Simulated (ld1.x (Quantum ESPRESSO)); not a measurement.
**Cutoff test, La (Z = 57), PAW**

ld1.x (Quantum ESPRESSO) 7.5 input, shortened:

```
&input
   title='La', zed=57., rel=1, dft='PBE', iswitch=3,
   config='[Xe] 4f0 5d1 6s1 6p0'
 /
 &inputp
   pseudotype=3, lpaw=.true., tm=.true., lloc=-2, rcloc=3.10,
   nlcc=.true., new_core_ps=.true., rcore=1.75,
   which_augfun='BESSEL', rmatch_augfun=1.80
 /
8
5S  1  0   2.00   0.00  1.64  1.74  0.0
6S  2  0   1.00   0.00  1.64  1.74  0.0
5P  2  1   6.00   0.00  2.55  3.55  0.0
6P  3  1   0.00   0.00  2.55  3.55  0.0
5D  3  2   1.00   0.00  3.25  3.90  0.0
5D  3  2   0.00   4.45  3.25  3.90  0.0
4F  4  3   0.00   0.00  1.60  2.00  0.0
4F  4  3   0.00   2.25  1.60  2.00  0.0
 &test
   configts(1)='4f0 5s2 5p6 5d1 6s1 6p0'
 /
```

The pseudo-atom Hamiltonian at the reference potential is diagonalised in spherical Bessel functions j_l(qr) that vanish at 20 bohr, with q² up to the cutoff. All-electron valence levels (Ry): 5s -3.2885, 6s -0.6132, 5p -2.0727, 6p -0.3969, 5d -0.6254, 4f -0.7472.

Problem. How do the lowest levels (Ry) of each channel move with the cutoff, and are there ghosts?

Solution.

```csv
cutoff (Ry),s #1,s #2,s #3,p #1,p #2,d #1,f #1,Σ f·Δε (mRy)
8,-3.2873,-0.6108,-0.1978,-2.0725,-0.3703,-0.6252,-0.0898,6.3
10,-3.2877,-0.6111,-0.1979,-2.0726,-0.3921,-0.6253,-0.0899,4.8
12,-3.2877,-0.6118,-0.1980,-2.0727,-0.3961,-0.6254,-0.0901,3.3
15,-3.2877,-0.6126,-0.1982,-2.0727,-0.3965,-0.6254,-0.1032,2.5
21,-3.2881,-0.6132,-0.1983,-2.0727,-0.3968,-0.6254,-0.6205,1.1
25,-3.2883,-0.6132,-0.1983,-2.0727,-0.3969,-0.6254,-0.7178,0.6
30,-3.2884,-0.6132,-0.1983,-2.0727,-0.3969,-0.6254,-0.7428,0.4
35,-3.2884,-0.6132,-0.1983,-2.0727,-0.3969,-0.6254,-0.7464,0.3
400,-3.2886,-0.6132,-0.1983,-2.0727,-0.3969,-0.6254,-0.7472,0.0
```

Result: no extra level below or beside the all-electron valence levels (s, p, d, f tested); 10 mRy is reached at 8 Ry and 1 mRy at 25 Ry.

The cutoffs count occupied waves only; the empty 4f level needs 30 Ry at the loose tolerance. Test run stopped at test 2 of 7 (negative rho).

Timing: the calculation behind this took 1.7 s of wall time on one thread (processor not recorded).
